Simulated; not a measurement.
`[SiH]12[SiH]3[SiH]4[SiH]1[SiH]1[SiH]2[SiH]3[SiH]41`. Charge 0, multiplicity 1.

Z-matrix (Å, degrees):
```
Si
Si 1 2.374
Si 1 2.374 2 90.0
Si 1 2.374 2 90.0 3 90.0
H 1 1.491 2 125.3 3 -135.0
Si 2 2.374 1 90.0 3 -0.0
Si 2 2.374 1 90.0 3 -90.0
H 2 1.491 1 125.3 3 135.0
Si 3 2.374 1 90.0 2 90.0
H 3 1.491 1 125.3 2 -135.0
H 4 1.491 1 125.3 2 135.0
Si 6 2.374 2 90.0 1 -90.0
H 6 1.491 2 125.3 1 135.0
H 7 1.491 2 125.3 1 -135.0
H 9 1.491 3 125.3 1 135.0
H 12 1.491 6 125.3 2 -135.0
```

(1) List the harmonic frequencies (cm⁻¹, unscaled) at PBE0-D4/def2-TZVP. (Estimate.)

(2) Is this a minimum?

(3) Give the ideal-gas thermochemistry at 298.15 K and 1 bar (rigid rotor, harmonic oscillator; point group Oh, symmetry number 24).

(4) And at 400, 500, 600, 800 and 1000 K?

## Answers

(1) Computed: 183, 183, 183, 192, 192, 302, 400, 400, 400, 402, 402, 402, 407, 407, 407, 417, 417, 426, 441, 441, 441, 528, 528, 540, 540, 540, 569, 569, 607, 607, 607, 669, 669, 669, 2182, 2188, 2188, 2188, 2188, 2188, 2188, 2199.

(2) Yes, all 42 modes are real.

(3) Zero-point energy 195.0 kJ/mol; H(298) − E = 231.1 kJ/mol; entropy 417.3 J/(mol·K), of which translation 176.8, rotation 103.8, vibration 136.7; G(298) − E = 106.7 kJ/mol.

(4) 
| T (K) | H − E (kJ/mol) | S (J/mol/K) | G − E (kJ/mol) |
| --- | --- | --- | --- |
| 400 | 256.1 | 489.4 | 60.4 |
| 500 | 283.5 | 550.2 | 8.3 |
| 600 | 312.6 | 603.3 | -49.4 |
| 800 | 374.7 | 692.4 | -179.3 |
| 1000 | 440.5 | 765.9 | -325.3 |

Wall times of runs on this molecule (16 atoms): PBE0-D4/def2-TZVP relaxation, 12 s; PBE0-D4/def2-TZVP vibrational analysis, 2.1 min. They ran on one NVIDIA H100 GPU, with 3 threads (processor not recorded). Some GPUs were shared, and the program was a development build.
